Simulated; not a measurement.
Results of a calculation; reference values are marked as such.
All-electron atom: neutral ruthenium in [Kr] 4d7 5s1. Code: a radial shooting solver on a logarithmic mesh with Libxc functionals. Model: scalar-relativistic Kohn-Sham, BLYP, spin-polarised, spherical densities, finite nucleus; open shells are filled with parallel spins first (spin-orbit coupling, left out, can overturn this in heavy ions); Fermi nuclear charge, rms radius 4.4809 fm.

X-ray form factor f0, the Fourier transform of the density (f0(0) = 44):

| sin(theta)/lambda (1/angstrom) | f0 (electrons) |
|---|---|
| 0.05 | 43.076 |
| 0.1 | 40.773 |
| 0.15 | 37.916 |
| 0.2 | 35.027 |
| 0.25 | 32.319 |
| 0.3 | 29.866 |
| 0.4 | 25.796 |
| 0.5 | 22.736 |
| 0.6 | 20.415 |
| 0.8 | 16.900 |
| 1 | 13.951 |
| 1.25 | 10.819 |
| 1.5 | 8.517 |
| 2 | 6.097 |

Run time: the calculation behind this took 0.33 s on one thread (processor not recorded).
